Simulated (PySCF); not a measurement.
input.py for KO

File input.py (PySCF 2.14):

```python
from pyscf import gto, dft, tdscf

mol = gto.M(
    atom='K 0 0 0; O 0 0 2.485',
    basis='6-311g**',
    charge=0,
    spin=1,
    symmetry=True,
    verbose=4,
)
mf = dft.UKS(mol, xc='bp86')
mf.kernel()
td = tdscf.TDA(mf)
td.nstates = 3
td.kernel()
td.analyze()
mf.dip_moment()
print('orbital energies (hartree):', [e[max(0, n-3):n+3].round(4) for e, n in zip(mf.mo_energy, mol.nelec)])
```

```bash
$ OMP_NUM_THREADS=1 python input.py
```

Output (some set-up lines and the per-cycle HOMO/LUMO lines with their warnings removed):

```
PySCF version 2.14.0

[INPUT] Symbol           X                Y                Z      unit          X                Y                Z       unit  Magmom
[INPUT]  1 K      0.000000000000   0.000000000000   0.000000000000 AA    0.000000000000   0.000000000000   0.000000000000 Bohr   0.0
[INPUT]  2 O      0.000000000000   0.000000000000   2.485000000000 AA    0.000000000000   0.000000000000   4.695969419544 Bohr   0.0

nuclear repulsion = 32.3681835250865
point group symmetry = Coov
symmetry origin: [0.         0.         1.39139835]
symmetry axis x: [1. 0. 0.]
symmetry axis y: [0. 1. 0.]
symmetry axis z: [0. 0. 1.]
num. orbitals of irrep A1 = 25
num. orbitals of irrep E1x = 13
num. orbitals of irrep E1y = 13
num. orbitals of irrep E2x = 3
num. orbitals of irrep E2y = 3
number of shells = 25
number of NR pGTOs = 98
number of NR cGTOs = 57
basis = 6-311g**
ecp = {}

******** <class 'pyscf.dft.uks_symm.SymAdaptedUKS'> ********
method = SymAdaptedUKS
initial guess = minao
damping factor = 0
level_shift factor = 0
DIIS = <class 'pyscf.scf.diis.CDIIS'>
SCF conv_tol = 1e-09
SCF max_cycles = 50
number electrons alpha = 14  beta = 13
XC functionals = bp86

grids dens level: 3
Freeze 0 electrons in irreps []
    27 free electrons in irreps A1 E1x E1y E2x E2y
tot grids = 34128
init E= -674.928869096783

cycle= 1 E= -675.013526125951  delta_E= -0.0847  |g|= 0.539  |ddm|= 0.78

cycle= 2 E= -668.557119737367  delta_E= 6.46  |g|= 1.61  |ddm|= 2.07

cycle= 3 E= -675.02942516919  delta_E= -6.47  |g|= 0.461  |ddm|= 2.06

cycle= 4 E= -675.063977484519  delta_E= -0.0346  |g|= 0.37  |ddm|= 0.0782

cycle= 5 E= -675.130457003967  delta_E= -0.0665  |g|= 0.129  |ddm|= 0.574

cycle= 6 E= -675.136260034084  delta_E= -0.0058  |g|= 0.0408  |ddm|= 0.0942

cycle= 7 E= -675.136282392047  delta_E= -2.24e-05  |g|= 0.0414  |ddm|= 0.0158

cycle= 8 E= -675.136321837106  delta_E= -3.94e-05  |g|= 0.0405  |ddm|= 0.00186

cycle= 9 E= -675.136316944017  delta_E= 4.89e-06  |g|= 0.0409  |ddm|= 0.00468

cycle= 10 E= -675.136644713877  delta_E= -0.000328  |g|= 0.0334  |ddm|= 0.0165

[30 cycles left out]
cycle= 41 E= -675.135776906156  delta_E= 0.000209  |g|= 0.0526  |ddm|= 0.0181

cycle= 42 E= -675.135767947323  delta_E= 8.96e-06  |g|= 0.0525  |ddm|= 0.00449

cycle= 43 E= -675.135499340511  delta_E= 0.000269  |g|= 0.0564  |ddm|= 0.00938

cycle= 44 E= -675.135520859555  delta_E= -2.15e-05  |g|= 0.0563  |ddm|= 0.00826

cycle= 45 E= -675.13554619981  delta_E= -2.53e-05  |g|= 0.0558  |ddm|= 0.00208

cycle= 46 E= -675.135365755312  delta_E= 0.00018  |g|= 0.0584  |ddm|= 0.00424

cycle= 47 E= -675.135575075356  delta_E= -0.000209  |g|= 0.0558  |ddm|= 0.0127

cycle= 48 E= -675.135711459778  delta_E= -0.000136  |g|= 0.0539  |ddm|= 0.00361

cycle= 49 E= -675.135713321843  delta_E= -1.86e-06  |g|= 0.0538  |ddm|= 0.00285

cycle= 50 E= -675.135695464799  delta_E= 1.79e-05  |g|= 0.0539  |ddm|= 0.00109
SCF not converged.
SCF energy = -675.135695464799 after 50 cycles  <S^2> = 0.76792325  2S+1 = 2.0178437

******** <class 'pyscf.tdscf.uks.TDA'> for <class 'pyscf.dft.uks_symm.SymAdaptedUKS'> ********
nstates = 3
deg_eia_thresh = 1.000e-03
wfnsym = None
conv_tol = 1e-05
eigh lindep = 1e-12
eigh level_shift = 0
eigh max_cycle = 100

WARN: Ground state SCF is not converged

Excitation energies (eV)
[0.7844339  1.54279301 1.54755134]

** Excitation energies and oscillator strengths **
Excited State   1:  E1x      0.78443 eV   1580.56 nm  f=0.0058
      13b ->   15b     -0.99792
Excited State   2:  E1x      1.54279 eV    803.63 nm  f=0.0071
      13a ->   15a     -0.99850
Excited State   3:  E1y      1.54755 eV    801.16 nm  f=0.0063
      14a ->   15a      0.99552

** Transition electric dipole moments (AU) **
state          X           Y           Z        Dip. S.      Osc.
  1        -0.5507     -0.0000     -0.0000      0.3033      0.0058
  2        -0.4341      0.0000     -0.0000      0.1885      0.0071
  3        -0.0000      0.4074      0.0000      0.1659      0.0063

** Transition velocity dipole moments (imaginary part, AU) **
state          X           Y           Z        Dip. S.      Osc.
  1         0.0179     -0.0000     -0.0000      0.0003      0.0074
  2         0.0090      0.0000     -0.0000      0.0001      0.0009
  3        -0.0000     -0.0048      0.0000      0.0000      0.0003

** Transition magnetic dipole moments (imaginary part, AU) **
state          X           Y           Z
  1         0.0000     -0.0141     -0.0000
  2         0.0000      0.0548      0.0000
  3         0.1475     -0.0000     -0.0000
Dipole moment(X, Y, Z, Debye):  0.00000,  0.00000, -7.33984
orbital energies (hartree): [array([-0.1318, -0.1209, -0.1209, -0.0625, -0.0065, -0.0065]), array([-0.6128, -0.1081, -0.0958, -0.0958, -0.0641, -0.0085])]
```

In short: not converged: SCF after 50 cycles.

Run time: 29 s on 1 thread of Arm Neoverse N1 (shared host), peak memory 0.24 GiB.

The run did not converge; its numbers are not results. With symmetry on the solver can miss roots, and labels of degenerate states are those of a subgroup.
